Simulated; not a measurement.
Fm LXXVII, 24 electrons, occupied as [Ar] 3d6 (the NIST ground configuration). Calculated with a radial shooting solver on a logarithmic mesh with Libxc functionals: scalar-relativistic Kohn-Sham, PBE, spin-unpolarised, spherical densities, point nucleus.

Unscreened Slater integrals over Kohn-Sham orbitals (hartree).

integral     value
F0(3d,3d)   7.6751
F2(3d,3d)   3.9618
F4(3d,3d)   2.5618
F0(3d,3p)   7.1754
F2(3d,3p)   3.4436
G1(3d,3p)   3.6983
G3(3d,3p)   2.4717
F0(3d,3s)   7.3262
G2(3d,3s)   3.1130
F0(3d,2p)   9.7272
F2(3d,2p)   2.9122
G1(3d,2p)   2.7413
G3(3d,2p)   1.5754
F0(3p,3p)   6.8986
F2(3p,3p)   3.4249
F0(3p,3s)   7.0082
G1(3p,3s)   4.5631
F0(3p,2p)   9.1765
F2(3p,2p)   2.3370
G0(3p,2p)  0.95533
G2(3p,2p)   1.0507
F0(3s,3s)   7.1401
F0(3s,2p)   9.3065
G1(3s,2p)  0.99300
F0(2p,2p)   19.074
F2(2p,2p)   8.9196

Derived for the open shells (J is the average intra-shell exchange parameter used in DFT+U). 3d: Racah B = F2/49 - 5 F4/441 = 0.05181 hartree, C = 35 F4/441 = 0.2033 hartree, C/B = 3.92, F4/F2 = 0.647, J = (F2 + F4)/14 = 0.4660 hartree.

Timing: the run behind this took 0.08 s of wall time on one thread (processor not recorded).
